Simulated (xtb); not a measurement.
xtb input (GFN2-xTB):

```bash
xtb mol.xyz --gfn 2 --ohess tight --chrg 1 --uhf 1
```
mol.xyz:
```
2

Ga    -0.50163963    -0.43519648    -0.63036912
F      0.45258973     0.36407512     0.67983920
```

Output:

```
-----------------------------------------------------------
     |                   =====================                   |
     |                           x T B                           |
     |                   =====================                   |
     |                         S. Grimme                         |
     |          Mulliken Center for Theoretical Chemistry        |
     |                    University of Bonn                     |
      -----------------------------------------------------------

   xtb is free software: you can redistribute it and/or modify it under
   the terms of the GNU Lesser General Public License as published by
   the Free Software Foundation, either version 3 of the License, or
   (at your option) any later version.

   xtb is distributed in the hope that it will be useful,
   but WITHOUT ANY WARRANTY; without even the implied warranty of
   MERCHANTABILITY or FITNESS FOR A PARTICULAR PURPOSE.  See the
   GNU Lesser General Public License for more details.

   Cite this work as:
   * C. Bannwarth, E. Caldeweyher, S. Ehlert, A. Hansen, P. Pracht,
     J. Seibert, S. Spicher, S. Grimme, WIREs Comput. Mol. Sci., 2020, 11,
     e01493. DOI: 10.1002/wcms.1493

   for GFN2-xTB:
   * C. Bannwarth, S. Ehlert and S. Grimme., J. Chem. Theory Comput., 2019,
     15, 1652-1671. DOI: 10.1021/acs.jctc.8b01176
   for GFN1-xTB:
   * S. Grimme, C. Bannwarth, P. Shushkov, J. Chem. Theory Comput., 2017,
     13, 1989-2009. DOI: 10.1021/acs.jctc.7b00118
   for GFN0-xTB:
   * P. Pracht, E. Caldeweyher, S. Ehlert, S. Grimme, ChemRxiv, 2019, preprint.
     DOI: 10.26434/chemrxiv.8326202.v1
   for GFN-FF:
   * S. Spicher and S. Grimme, Angew. Chem. Int. Ed., 2020, 59, 15665-15673.
     DOI: 10.1002/anie.202004239

   for ALPB and GBSA implicit solvation:
   * S. Ehlert, M. Stahn, S. Spicher, S. Grimme, J. Chem. Theory Comput.,
     2021, 17, 4250-4261. DOI: 10.1021/acs.jctc.1c00471

   for ddCOSMO and CPCM-X implicit solvation:
   * M. Stahn, S. Ehlert, S. Grimme, J. Phys. Chem. A,
     2023, XX, XXXX-XXXX. DOI: 10.1021/acs.jpca.3c04382

   for DFT-D4:
   * E. Caldeweyher, C. Bannwarth and S. Grimme, J. Chem. Phys., 2017,
     147, 034112. DOI: 10.1063/1.4993215
   * E. Caldeweyher, S. Ehlert, A. Hansen, H. Neugebauer, S. Spicher,
     C. Bannwarth and S. Grimme, J. Chem. Phys., 2019, 150, 154122.
     DOI: 10.1063/1.5090222
   * E. Caldeweyher, J.-M. Mewes, S. Ehlert and S. Grimme, Phys. Chem. Chem. Phys.
     2020, 22, 8499-8512. DOI: 10.1039/D0CP00502A

   for sTDA-xTB:
   * S. Grimme and C. Bannwarth, J. Chem. Phys., 2016, 145, 054103.
     DOI: 10.1063/1.4959605

   in the mass-spec context:
   * V. Asgeirsson, C. Bauer and S. Grimme, Chem. Sci., 2017, 8, 4879.
[...]
largest (>0.10) Wiberg bond orders for each atom

 ---------------------------------------------------------------------------
     #   Z sym  total        # sym  WBO       # sym  WBO       # sym  WBO
 ---------------------------------------------------------------------------
     1  31 Ga   1.194 --     2 F    1.194
     2   9 F    1.194 --     1 Ga   1.194
 ---------------------------------------------------------------------------

Topologies differ in total number of bonds
Writing topology from bond orders to xtbtopo.mol

molecular dipole:
                 x           y           z       tot (Debye)
 q only:       -0.951      -0.825      -1.195
   full:       -1.247      -1.073      -1.602       5.835
molecular quadrupole (traceless):
                xx          xy          yy          xz          yz          zz
 q only:       -0.163       1.233      -0.519       1.797       1.556       0.683
  q+dip:       -0.274       1.879      -0.834       2.786       2.402       1.107
   full:       -0.130       1.263      -0.470       1.776       1.556       0.600
Molecule has the following symmetry elements: (Cinf) (sigma)
It seems to be the Cinfv point group

           -------------------------------------------------
          |                Geometry Summary                 |
           -------------------------------------------------

      molecular mass/u    :       88.7214692
   center of mass at/Å    :       -0.3055710      -0.2709643      -0.3611511
  moments of inertia/u·Å² :        0.6706310E-14   0.5176138E+02   0.5176138E+02
rotational constants/cm⁻¹ :        0.2513697E+16   0.3256797E+00   0.3256797E+00

           -------------------------------------------------
          |               Frequency Printout                |
           -------------------------------------------------
 vibrational frequencies (cm⁻¹)
eigval :        0.00     0.00     0.00     0.00     0.00   312.39
 reduced masses (amu)
   1: 58.86   2: 58.86   3: 58.86   4: 29.86   5: 29.86   6: 29.86
 IR intensities (km·mol⁻¹)
   1: 10.99   2: 10.99   3: 10.99   4:  8.48   5:  8.48   6:  4.98
 Raman intensities (Ä⁴*amu⁻¹)
   1:  0.00   2:  0.00   3:  0.00   4:  0.00   5:  0.00   6:  0.00
 output can be read by thermo (or use thermo option).
 writing <g98.out> molden fake output.
 recommended (thermochemical) frequency scaling factor: 1.0
           -------------------------------------------------
          |             Thermodynamic Functions             |
           -------------------------------------------------

cin symmetry found (for desy threshold:  0.10E+00) used in thermo

          ...................................................
          :                      SETUP                      :
          :.................................................:
          :  # frequencies                           1      :
          :  # imaginary freq.                       0      :
          :  linear?                              true      :
          :  only rotor calc.                    false      :
          :  symmetry                              cin      :
          :  rotational number                       1      :
          :  scaling factor                  1.0000000      :
          :  rotor cutoff                   50.0000000 cm⁻¹ :
          :  imag. cutoff                  -20.0000000 cm⁻¹ :
          :.................................................:

    mode    ω/cm⁻¹     T·S(HO)/kcal·mol⁻¹    T·S(FR)/kcal·mol⁻¹   T·S(vib)
   ------------------------------------------------------------------------
   ------------------------------------------------------------------------

   temp. (K)  partition function   enthalpy   heat capacity  entropy
                                   cal/mol     cal/K/mol   cal/K/mol   J/K/mol
 298.15  VIB   1.28                  254.080      1.650      1.350
         ROT   636.                  592.502      1.987     14.816
         INT   817.                  846.581      3.637     16.166
         TR   0.809E+27             1481.254      4.968     39.343
         TOT                        2327.8352     8.6051    55.5097   232.2524

       T/K    H(0)-H(T)+PV         H(T)/Eh          T*S/Eh         G(T)/Eh
   ------------------------------------------------------------------------
    298.15    0.370964E-02    0.442132E-02    0.263744E-01   -0.219531E-01
   ------------------------------------------------------------------------

         :::::::::::::::::::::::::::::::::::::::::::::::::::::
         ::                  THERMODYNAMIC                  ::
         :::::::::::::::::::::::::::::::::::::::::::::::::::::
         :: total free energy          -5.470434003303 Eh   ::
         ::.................................................::
         :: total energy               -5.448480887783 Eh   ::
         :: zero point energy           0.000711676280 Eh   ::
         :: G(RRHO) w/o ZPVE           -0.022664791799 Eh   ::
         :: G(RRHO) contrib.           -0.021953115519 Eh   ::
         :::::::::::::::::::::::::::::::::::::::::::::::::::::

optimized geometry written to: xtbopt.xyz

           -------------------------------------------------
          | TOTAL ENERGY               -5.448480887783 Eh   |
Note: The following floating-point exceptions are signalling: IEEE_DENORMAL
normal termination of xtb
          | TOTAL ENTHALPY             -5.444059569992 Eh   |
          | TOTAL FREE ENERGY          -5.470434003303 Eh   |
          | GRADIENT NORM               0.000005416484 Eh/α |
          | HOMO-LUMO GAP               8.280376224179 eV   |
           -------------------------------------------------

------------------------------------------------------------------------
------------------------------------------------------------------------
 total:
 SCF:
 ANC optimizer:
 analytical hessian:
```
